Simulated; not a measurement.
Values are calculated unless marked as measured or tabulated.
All-electron atom: the einsteinium ion Es+ in [Rn] 5f10 7p2 (not the ground configuration).

Level of theory: Dirac Kohn-Sham, PBEsol, spin-unpolarised, spherical densities, finite nucleus; open shells fill j = l - 1/2 first; Fermi nuclear charge, rms radius 5.85 fm (estimated from 0.836 A^(1/3) + 0.57 fm) (a radial shooting solver on a logarithmic mesh with Libxc functionals).

Energy parts (hartree):
total: -33961.0619
kinetic: 43396.4850
electron-nucleus: -89303.4500
Hartree: 12487.2627
exchange-correlation: -541.3596

Orbitals (lengths in bohr, moments of r in powers of bohr; <r^-3> diverges for s and p1/2; r(max) is where P^2 peaks):
orbital,occ.,eigenvalue (hartree),<r^4>,<r^-3>,r(max),<1/r>
1s1/2,2,-5091.945,1.316e-07,-,0.007069,140.5
2s1/2,2,-978.9936,0.00001714,-,0.04327,36.17
2p1/2,2,-947.9613,9.529e-06,-,0.03013,36.23
2p3/2,4,-744.1477,0.00002060,46270,0.04002,24.82
3s1/2,2,-253.1705,0.0006086,-,0.1227,13.04
3p1/2,2,-238.6515,0.0005071,-,0.1129,12.97
3p3/2,4,-190.7977,0.0008871,11860,0.1324,9.939
3d3/2,4,-167.8292,0.0005503,2126,0.1011,9.844
3d5/2,6,-158.5592,0.0006424,1562,0.1062,9.283
4s1/2,2,-67.52700,0.01191,-,0.2720,5.597
4p1/2,2,-60.76851,0.01186,-,0.2671,5.494
4p3/2,4,-47.83406,0.01950,3258,0.3040,4.454
4d3/2,4,-37.11954,0.01958,557.5,0.2906,4.282
4d5/2,6,-34.80975,0.02233,397.3,0.3009,4.084
4f5/2,6,-20.68738,0.02107,102.5,0.2515,3.843
4f7/2,8,-20.04991,0.02242,94.94,0.2559,3.769
5s1/2,2,-15.85739,0.1959,-,0.5544,2.538
5p1/2,2,-13.07511,0.2265,-,0.5658,2.428
5p3/2,4,-9.74680,0.3774,833.4,0.6395,2.030
5d3/2,4,-5.66260,0.5858,121.9,0.6781,1.812
5d5/2,6,-5.16806,0.6803,85.21,0.7014,1.733
6s1/2,2,-2.63589,4.631,-,1.161,1.063
6p1/2,2,-1.79833,7.292,-,1.255,0.9482
6p3/2,4,-1.26113,14.45,125.8,1.463,0.7785
5f5/2,6,-0.72983,4.325,11.78,0.8355,1.225
5f7/2,4,-0.66034,5.061,10.56,0.8528,1.189
7p1/2,2,-0.29521,467.6,-,3.526,0.3118
7p3/2,0,-0.24160,795.4,13.37,4.094,0.2698

The highest occupied level is 7p1/2 at -8.033 eV. The density falls to 0.001 e/bohr^3 at r = 5.14 bohr.

Timing: the calculation behind this took 0.23 s on one thread (processor not recorded).
